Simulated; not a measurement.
Reactions of `CC#C[S][GeH3]`.

Computed with an electronic-structure code on PBE0-D4/def2-TZVP structures; ΔE is electronic, products minus reactants. CCSD(T)/CBS adds triple-zeta CCSD(T) − MP2 to the extrapolated MP2 energy (def2 sets, frozen cores). This one scheme is used for every species, atoms too. DFT in def2-TZVPP. No spin–orbit coupling; open shells (•) take unrestricted orbitals. Spin–orbit coupling would lower the free atoms: a little for C, S; clearly for Ge. For Ge outer-core shells are correlated without core-valence functions, so the limit isn't a true one: a few kJ/mol of doubt a bond, and 10 to 20 or more in all where bonds break to atoms. Scalar relativity is left out up to krypton. Each species was taken in one conformer, which may not be the lowest.

```csv
reaction,PBE-D4 (eV),CCSD(T)/CBS(def2) (eV)
`CC#C[S][GeH3]` + `[OH][GeH3]` → `[GeH3][O][GeH3]` + `CC#CS`,0.31,0.19
`CC#C[S][GeH3]` + `C#C[SiH2]F` → `F[SiH2]C#[C][GeH3]` + `CC#CS`,0.37,0.32
`CC#C[S][GeH3]` → `C1=[CH][GeH2][S]C1`,-1.45,-1.53
`CC#C[S][GeH3]` + H–F → `[F][GeH3]` + `CC#CS`,0.03,0.02
`CC#C[S][GeH3]` + `OC(O)F` → `OC(F)[O][GeH3]` + `CC#CS`,0.26,0.18
`CC#C[S][GeH3]` + `OC=S` → `CC#COC=S` + `[SH][GeH3]`,0.80,0.82
`CC#C[S][GeH3]` + `CBS` → `CB[S][GeH3]` + `CC#CS`,0.11,0.09
`CC#C[S][GeH3]` + `CBC` → `CBCC#CC` + `[SH][GeH3]`,-0.09,-0.12
`CC#C[S][GeH3]` + `[NH2][GeH3]` → `[GeH3][NH][GeH3]` + `CC#CS`,0.54,0.43
`CC#C[S][GeH3]` → 3 C• + Ge• + 6 H• + S•,42.56,41.54
```

Largest T1 diagnostic: 0.018, for `OC=S`.

Wall times of runs on species here (2 to 15 atoms): PBE-D4/def2-TZVPP single point (20 runs), 0.2 to 5.5 s each; PBE0-D4/def2-TZVP vibrational analysis (14 runs), 1.2 s to 9 min each. They ran on 2 to 4 threads of various Arm Neoverse and Intel Xeon processors (where recorded). Some hosts were shared with other jobs. The program was a development build.
